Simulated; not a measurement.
Born–Oppenheimer molecular dynamics of Cl₂FGaH₂ (6 atoms, charge 0, multiplicity 1). It starts at the highest image of a converged band, a first-order saddle point between two minima.

Computed with RKS PBE/def2-SVP.

```yaml
ensemble: NVE (velocity Verlet)
time_step: 0.5 fs
steps_asked: 200
starting_velocities_drawn_for: 100 K
seed: 7132
```

Frames 1 fs apart, positions in Å, forces in eV/Å.

Velocities at 40 fs (Å/ps):

```
Ga 0.33 4.24 1.54
H 6.40 11.63 -0.22
Cl -0.58 -0.72 -2.34
Cl 0.21 -1.02 -2.35
F -0.48 -11.47 2.42
H -7.20 -27.29 12.79
```

```xyz
6
Properties=species:S:1:pos:R:3:forces:R:3 time_fs=40 energy_less_start_eV=-0.241 T=565
Ga 0.024 -0.208 -0.024 0.08 1.29 0.90
H 0.111 0.346 1.513 -0.15 -0.45 -0.36
Cl 1.848 0.209 -1.076 0.25 -0.30 -0.31
Cl -1.839 0.129 -1.040 -0.20 -0.28 -0.19
F 0.009 -2.155 0.912 -0.06 0.01 0.62
H -0.041 -1.746 1.788 0.08 -0.27 -0.66
6
Properties=species:S:1:pos:R:3:forces:R:3 time_fs=41 energy_less_start_eV=-0.246 T=577
Ga 0.024 -0.204 -0.022 0.08 1.25 0.92
H 0.117 0.356 1.511 -0.16 -0.46 -0.36
Cl 1.848 0.209 -1.079 0.25 -0.30 -0.31
Cl -1.839 0.128 -1.043 -0.18 -0.28 -0.18
F 0.008 -2.167 0.915 -0.07 0.07 0.64
H -0.048 -1.774 1.797 0.08 -0.27 -0.70
6
Properties=species:S:1:pos:R:3:forces:R:3 time_fs=42 energy_less_start_eV=-0.260 T=602
Ga 0.024 -0.199 -0.020 0.07 1.20 0.89
H 0.121 0.361 1.506 -0.16 -0.44 -0.32
Cl 1.847 0.208 -1.081 0.25 -0.30 -0.31
Cl -1.839 0.127 -1.045 -0.17 -0.29 -0.17
F 0.008 -2.178 0.918 -0.06 -0.01 0.37
H -0.054 -1.806 1.800 0.07 -0.16 -0.46
6
Properties=species:S:1:pos:R:3:forces:R:3 time_fs=43 energy_less_start_eV=-0.274 T=629
Ga 0.025 -0.195 -0.018 0.06 1.15 0.80
H 0.124 0.361 1.497 -0.16 -0.41 -0.23
Cl 1.847 0.207 -1.084 0.24 -0.30 -0.31
Cl -1.839 0.125 -1.048 -0.15 -0.29 -0.15
F 0.007 -2.190 0.921 -0.02 -0.17 -0.11
H -0.059 -1.838 1.799 0.04 0.03 0.01
6
Properties=species:S:1:pos:R:3:forces:R:3 time_fs=44 energy_less_start_eV=-0.283 T=647
Ga 0.025 -0.190 -0.017 0.04 1.07 0.66
H 0.125 0.358 1.486 -0.15 -0.35 -0.10
Cl 1.847 0.206 -1.086 0.24 -0.31 -0.31
Cl -1.839 0.124 -1.050 -0.13 -0.30 -0.14
F 0.007 -2.201 0.924 0.02 -0.33 -0.62
H -0.064 -1.871 1.798 -0.01 0.21 0.50
6
Properties=species:S:1:pos:R:3:forces:R:3 time_fs=45 energy_less_start_eV=-0.290 T=661
Ga 0.025 -0.185 -0.015 0.02 0.98 0.49
H 0.125 0.352 1.475 -0.14 -0.28 0.08
Cl 1.846 0.205 -1.089 0.23 -0.31 -0.31
Cl -1.839 0.123 -1.053 -0.11 -0.30 -0.13
F 0.006 -2.213 0.927 0.04 -0.38 -0.88
H -0.070 -1.901 1.801 -0.03 0.28 0.74
6
Properties=species:S:1:pos:R:3:forces:R:3 time_fs=46 energy_less_start_eV=-0.300 T=680
Ga 0.026 -0.180 -0.012 -0.01 0.86 0.30
H 0.123 0.343 1.464 -0.13 -0.19 0.27
Cl 1.846 0.203 -1.092 0.21 -0.30 -0.30
Cl -1.839 0.121 -1.055 -0.09 -0.30 -0.12
F 0.006 -2.225 0.929 0.03 -0.29 -0.72
H -0.075 -1.929 1.811 -0.02 0.22 0.57
6
Properties=species:S:1:pos:R:3:forces:R:3 time_fs=47 energy_less_start_eV=-0.308 T=696
Ga 0.026 -0.174 -0.010 -0.03 0.75 0.11
H 0.120 0.332 1.456 -0.11 -0.11 0.46
Cl 1.846 0.202 -1.095 0.20 -0.30 -0.28
Cl -1.839 0.120 -1.058 -0.07 -0.29 -0.10
F 0.005 -2.237 0.931 -0.01 -0.10 -0.25
H -0.081 -1.955 1.827 0.02 0.06 0.07
6
Properties=species:S:1:pos:R:3:forces:R:3 time_fs=48 energy_less_start_eV=-0.310 T=700
Ga 0.026 -0.169 -0.008 -0.05 0.64 -0.04
H 0.116 0.320 1.452 -0.10 -0.05 0.61
Cl 1.846 0.201 -1.098 0.18 -0.30 -0.27
Cl -1.839 0.118 -1.060 -0.04 -0.29 -0.09
F 0.004 -2.249 0.933 -0.06 0.07 0.24
H -0.086 -1.980 1.843 0.07 -0.08 -0.45
6
Properties=species:S:1:pos:R:3:forces:R:3 time_fs=49 energy_less_start_eV=-0.312 T=703
Ga 0.027 -0.164 -0.006 -0.07 0.57 -0.13
H 0.111 0.308 1.454 -0.09 -0.01 0.68
Cl 1.846 0.200 -1.101 0.16 -0.29 -0.25
Cl -1.839 0.116 -1.063 -0.02 -0.28 -0.07
F 0.004 -2.261 0.935 -0.09 0.16 0.54
H -0.091 -2.006 1.855 0.10 -0.14 -0.76
6
Properties=species:S:1:pos:R:3:forces:R:3 time_fs=50 energy_less_start_eV=-0.321 T=722
Ga 0.027 -0.158 -0.004 -0.08 0.53 -0.14
H 0.105 0.295 1.462 -0.08 0.00 0.65
Cl 1.846 0.198 -1.104 0.14 -0.28 -0.22
Cl -1.839 0.115 -1.066 0.01 -0.28 -0.05
F 0.003 -2.273 0.937 -0.09 0.16 0.51
H -0.094 -2.033 1.860 0.10 -0.12 -0.75
6
Properties=species:S:1:pos:R:3:forces:R:3 time_fs=51 energy_less_start_eV=-0.337 T=752
Ga 0.028 -0.153 -0.002 -0.09 0.52 -0.06
H 0.099 0.283 1.476 -0.07 -0.02 0.54
Cl 1.846 0.197 -1.107 0.11 -0.28 -0.19
Cl -1.839 0.113 -1.069 0.04 -0.27 -0.03
F 0.003 -2.285 0.939 -0.05 0.07 0.15
H -0.097 -2.061 1.858 0.06 -0.02 -0.40
```

Of the whole run (100 fs, mean temperature of the second half 681 K): The conserved energy stayed within 0.027 meV per atom of its start (net change 0.021 meV per atom), so the integration is sound. The kinetic energy rose, since the run started high on the potential surface and went downhill. It ends in pieces (Cl2GaH + FH), so much of that is their flight and rotation, not heat. A run of 0.1 ps of so small a system gives no equilibrium averages. The orbitals stay closed-shell, which can raise the energy where a bond breaks towards radicals; this wasn't checked here.

The run took 4.4 min on 2 threads of Arm Neoverse V1 (shared host), peak memory 0.16 GiB.
